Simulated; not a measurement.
Gas-phase electronic energies from the program, PBE0-D4/def2-TZVP geometries. CCSD(T)/CBS is the MP2 limit (def2-TZVPP, def2-QZVPP) plus CCSD(T) − MP2 in def2-TZVPP, frozen cores. This one scheme is used for every species. DFT in def2-TZVPP. B3LYP here is the variant with VWN-RPA as its local correlation; programs differ in this. Scalar relativity is left out up to krypton. Each species was taken in one conformer, which may not be the lowest.

Consider the substitution at a C–Zn bond: `[SiH3]O[CH2][ZnH]` + NH₃ → `NCO[SiH3]` + `[ZnH2]`.

`[SiH3]O[CH2][ZnH]`:

```xyz
10

Si   -1.689    0.329   -0.460
O    -0.046    0.384   -0.485
C     0.704   -0.371    0.478
Zn    2.610   -0.035    0.128
H    -2.166    1.200   -1.561
H    -2.214    0.815    0.847
H    -2.175   -1.066   -0.659
H     0.461   -1.439    0.391
H     0.423   -0.070    1.496
H     4.094    0.253   -0.175
```

NH₃:

```xyz
4

N     0.139   -0.166    0.180
H    -0.856   -0.153    0.370
H     0.463    0.792    0.228
H     0.254   -0.472   -0.778
```

`NCO[SiH3]`:

Z-matrix (Å, degrees):
```
C
O 1 1.428
N 1 1.417 2 112.7
H 1 1.096 2 109.0 3 -120.9
H 1 1.096 2 109.0 3 120.9
Si 2 1.643 1 123.3 3 179.9
H 3 1.012 1 111.2 2 60.4
H 3 1.012 1 111.2 2 -60.3
H 6 1.481 2 106.7 1 -179.9
H 6 1.491 2 111.1 1 -59.9
H 6 1.491 2 111.1 1 60.1
```

`[ZnH2]`:

Z-matrix (Å, degrees):
```
Zn
H 1 1.544
H 1 1.544 2 180.0
```

| level | ΔE (kcal/mol) | difference from CCSD(T)/CBS |
| --- | --- | --- |
| PBE-D4 | 1.6 | -1.5 |
| B3LYP-D4 | 1.2 | -1.9 |
| BHLYP-D4 | 0.1 | -3.0 |
| PBE-QIDH | 1.1 | -2.0 |
| B3LYP | 1.1 | -2.0 |
| r2SCAN0 | 0.4 | -2.7 |
| MP2/def2-SVP | -0.8 | -3.9 |
| CCSD(T)/def2-SVP | -1.7 | -4.8 |
| MP2/CBS(def2) | 4.5 | 1.4 |
| CCSD/CBS(def2) | 2.7 | -0.4 |
| CCSD(T)/CBS | 3.1 | 0 |

Problem. What do rigid-rotor, harmonic-oscillator terms from PBE0-D4/def2-TZVP frequencies (298.15 K, 1 bar) make of the CCSD(T)/CBS value? (Best estimate.)

Solution. The calculation gave: ΔZPE = +0.1 kcal/mol, ΔH = +2.6 kcal/mol, ΔS = -17 J/(mol·K), ΔG = +3.8 kcal/mol. Modes under 50 cm⁻¹ make the entropy rough.

Largest T1 diagnostic among the species: 0.016.

Leaving LDA and LC-ωPBE aside and taking each functional with its dispersion term where it has one, the values, not all of them listed here, spread over 2.7 kcal/mol, from B97M-V to BLYP-D4. LDA lies −2.1 kcal/mol from PBE without D4. At CCSD(T), def2-SVP lies −4.8 kcal/mol from the extrapolated value and def2-TZVPP −1.3 kcal/mol. From PBE to PBE0 (25 % exact exchange), in def2-TZVPP and without D4, ΔE moves by −0.8 kcal/mol.

CCSD(T)/CBS has its own doubt, a few kJ/mol, so smaller differences from it don't rank the levels.

Wall times of runs on species here (3 to 11 atoms): BLYP-D4/def2-TZVPP single point (4 runs), 0.46 to 2.4 s each on 2 to 4 threads; PBE0-D4/def2-TZVPP single point (4 runs), 0.46 to 3.3 s each on 2 to 4 threads; CCSD(T)/def2-SVP single point (2 runs), 0.51 to 4.2 s each on 2 threads; B97M-V/def2-TZVPP single point (4 runs), 1.2 to 11 s each on 2 to 4 threads; MP2/def2-QZVPP single point, 26 s on 2 threads; CCSD(T)/def2-TZVPP single point (2 runs), 1.6 s to 7.1 min each on 2 threads. They ran on AMD EPYC 7R13 or Arm Neoverse V2 (where recorded). Some hosts were shared, and the program was a development build.
